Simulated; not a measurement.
Reactions of CH₇AlGeS (`[CH3][AlH][S][GeH3]`).

Program: an electronic-structure code. Geometries: PBE0-D4/def2-TZVP. ΔE: electronic, gas phase. CBS: MP2 limit from def2 TZ/QZ plus the TZ coupled-cluster correction, frozen cores. This one scheme is used for every species. Functionals use def2-TZVPP. B3LYP here is the variant with VWN-RPA as its local correlation; programs differ in this. Elements past krypton have def2 core potentials. For Ge, In outer-core shells are correlated without core-valence functions, which leaves a few kJ/mol of doubt a bond. Scalar relativity is left out up to krypton. One conformer a species, not always the lowest. Close contacts that the SMILES don't draw, and that count in the energies: S···Al 2.56 Å in `[CH3][AlH][O]CS`.

```json
{"reaction": "`[CH3][AlH][S][GeH3]` + `C#CO` → `C#C[O][AlH][CH3]` + `[SH][GeH3]`", "B3LYP-D4 (kcal/mol)": "-9.5", "ωB97X-V (kcal/mol)": "-8.4", "r2SCAN-D4 (kcal/mol)": "-8.2", "ωB97M-V (kcal/mol)": "-8.2"}
{"reaction": "`[CH3][AlH][S][GeH3]` + `N=C=O` → `[CH3][AlH][N]=C=O` + `[SH][GeH3]`", "B3LYP-D4 (kcal/mol)": "-6.5", "ωB97X-V (kcal/mol)": "-6.2", "r2SCAN-D4 (kcal/mol)": "-5.1", "ωB97M-V (kcal/mol)": "-6.0"}
{"reaction": "`[CH3][AlH][S][GeH3]` + `OC(F)(F)F` → `FC(F)(F)[O][GeH3]` + `[CH3][AlH][SH]`", "B3LYP-D4 (kcal/mol)": "3.0", "ωB97X-V (kcal/mol)": "2.5", "r2SCAN-D4 (kcal/mol)": "3.9", "ωB97M-V (kcal/mol)": "3.2"}
{"reaction": "`[CH3][AlH][S][GeH3]` + H₂S → `[SH][GeH3]` + `[CH3][AlH][SH]`", "B3LYP-D4 (kcal/mol)": "1.3", "ωB97X-V (kcal/mol)": "1.1", "r2SCAN-D4 (kcal/mol)": "1.0", "ωB97M-V (kcal/mol)": "1.2"}
{"reaction": "`[CH3][AlH][S][GeH3]` + `C1[SiH2][SiH2]1` → `[GeH3][CH]1[SiH2][SiH2]1` + `[CH3][AlH][SH]`", "B3LYP-D4 (kcal/mol)": "10.7", "ωB97X-V (kcal/mol)": "10.1", "r2SCAN-D4 (kcal/mol)": "10.8", "ωB97M-V (kcal/mol)": "10.1"}
{"reaction": "`[CH3][AlH][S][GeH3]` + `[F][InH2]` → `[F][InH][GeH3]` + `[CH3][AlH][SH]`", "B3LYP-D4 (kcal/mol)": "-2.3", "ωB97X-V (kcal/mol)": "-1.0", "r2SCAN-D4 (kcal/mol)": "-1.8", "ωB97M-V (kcal/mol)": "-1.4"}
{"reaction": "`[CH3][AlH][S][GeH3]` + `OCS` → `[CH3][AlH][O]CS` + `[SH][GeH3]`", "B3LYP-D4 (kcal/mol)": "-9.8", "ωB97X-V (kcal/mol)": "-9.4", "r2SCAN-D4 (kcal/mol)": "-11.0", "ωB97M-V (kcal/mol)": "-9.4"}
{"reaction": "`[CH3][AlH][S][GeH3]` + `O[SiH2][SiH3]` → `[CH3][AlH][O][SiH2][SiH3]` + `[SH][GeH3]`", "B3LYP-D4 (kcal/mol)": "-10.9", "ωB97X-V (kcal/mol)": "-9.8", "r2SCAN-D4 (kcal/mol)": "-9.0", "ωB97M-V (kcal/mol)": "-9.6"}
{"reaction": "`[CH3][AlH][S][GeH3]` + `CC#CO` → `CC#C[O][GeH3]` + `[CH3][AlH][SH]`", "B3LYP-D4 (kcal/mol)": "2.2", "ωB97X-V (kcal/mol)": "2.3", "r2SCAN-D4 (kcal/mol)": "2.9", "ωB97M-V (kcal/mol)": "3.0"}
```

Give the CCSD(T)/CBS values in the same order. (An estimate is asked.)

Computed: -7.6, -5.4, 4.1, 1.8, 8.9, -2.2, -8.3, -9.0, 3.3 kcal/mol.

Largest T1 diagnostic: 0.018, for `N=C=O`.

Wall-clock times of runs on species here (3 to 14 atoms): PBE0-D4/def2-TZVPP single point (20 runs), 0.25 to 7.5 s each; B3LYP-D4/def2-TZVPP single point (20 runs), 0.25 to 11 s each; B97M-V/def2-TZVPP single point (17 runs), 0.55 to 14 s each; wB97M-V/def2-TZVPP single point (20 runs), 0.7 to 23 s each; PBE0-D4/def2-TZVP relaxation (20 runs), 0.6 s to 3.6 min each; PBE0-D4/def2-TZVP vibrational analysis (17 runs), 2.9 s to 3.7 min each. They ran on 2 to 4 threads of various AMD EPYC, Arm Neoverse and Intel Xeon processors (where recorded). Some hosts were shared, so the times are rough. The program was a development build.
